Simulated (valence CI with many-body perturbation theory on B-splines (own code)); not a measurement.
**Rf⁸¹⁺: key properties**

Calculated by configuration interaction combined with many-body perturbation theory (CI+MBPT): five valence electrons over a frozen Dirac-Fock core [Ar], a basis of 7 s, 7 p, 8 d, 6 f, 4 g, 1 h functions for each j, with the one-electron correlation potential Σ1 (screened to all orders), the two-electron term Σ2, the three-electron term Σ3, Breit, model QED; selected single and double excitations, second order for the rest, scaled by the run's own slope (own B-spline code, finite nucleus).

No measured spectrum was set against this ion. As an estimate, large intervals hold to a few tenths of a per cent, small ones and those within an open d or f shell to about a per cent. The list stops below the first excitations out of the core. Only levels of the ground parity were solved; by the run's estimate the other parity begins above the list, which can be wrong where configurations are misplaced.

Levels are named by their leading jj configuration (3d3/2^4 stands for four electrons in 3d with j = 3/2), which in mixed levels can hold well under half, so a name can repeat and another be missing.

Rates and lifetimes use the calculated energies. Strong lines usually hold to 10 to 20 %, long lifetimes can be off by a factor of two.

Task: What is the ground level?

Result: (3d3/2^4 3d5/2) J=5/2, composition 29 % 3d⁵ ²D + 21 % 3d⁵ ²F + 21 % 3d⁵ ⁴P, g = 1.197.

Task: How well does LS coupling describe the low levels?

Result: Among the lowest 9 levels the leading LS term, summed over configurations, holds 36 % on average. For single configurations the figures are 36 % in LS and 100 % in jj coupling. Terms mix most in the J = 5/2 level at 2692.3 × 10³ cm⁻¹, where the leading one holds 27 %.

Task: What is the ionisation energy?

Result: 11179 eV; NIST lists 11180 ± 160 eV (theoretical).

The run behind this took 32 s of wall time on one thread of Arm Neoverse V1. The host was shared with other jobs, which can slow a run.
